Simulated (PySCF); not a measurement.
B(TeMe2)F3, C₂H₆BF₃Te.
SMILES: `C[Te](C)->B(F)(F)F`

The closed-shell ground state was solved at several levels (PySCF, density fitting, gas phase). Isolated species at its PBE0-D3(BJ)/def2-SVP geometry, gas phase. Atoms past krypton carry effective core potentials; spin–orbit coupling is left out.

```tsv
level	basis functions	total energy (Eh)	HOMO (eV)	LUMO (eV)	gap (eV)	dipole (D)
B3LYP/pcSseg-1 (def2-TZVP on Te)	182	-672.4797	-6.73	-1.16	5.57	3.90
CAM-B3LYP/def2-SVPD	212	-671.9766	-8.22	-0.15	8.07	3.99
```

Q: What might PBE0/pcSseg-1 (def2-TZVP on Te) (182 basis functions) give for the same quantities?

A: Total energy -671.9719 Eh, HOMO -6.96 eV, LUMO -0.93 eV, gap 6.03 eV, dipole 3.98 D.

Q: Over all these levels, which gives the widest orbital gap and which the narrowest?

A: CAM-B3LYP/def2-SVPD (range-separated hybrid) has the widest, 8.07 eV, and B3LYP/pcSseg-1 (def2-TZVP on Te) (global hybrid, 20 % exact exchange) the narrowest, 5.57 eV. Functional and basis both differ between the two, so the spread mixes both effects.

Q: How far do the dipole and the HOMO energy spread over the levels?

A: The dipole runs from 3.90 to 3.99 D (mean 3.96 D) and the HOMO from -8.22 to -6.73 eV.

Wall time of the runs with 13 atoms in the input: B3LYP/pcSseg-1 Te:def2-TZVP NMR shielding, 21 s; PBE0/pcSseg-1 Te:def2-TZVP NMR shielding, 27 s; TDDFT CAM-B3LYP/def2-SVPD, 1.8 min. They ran on one thread of Arm Neoverse V1. Each time covers all that its run computed. The hosts were shared with other jobs.
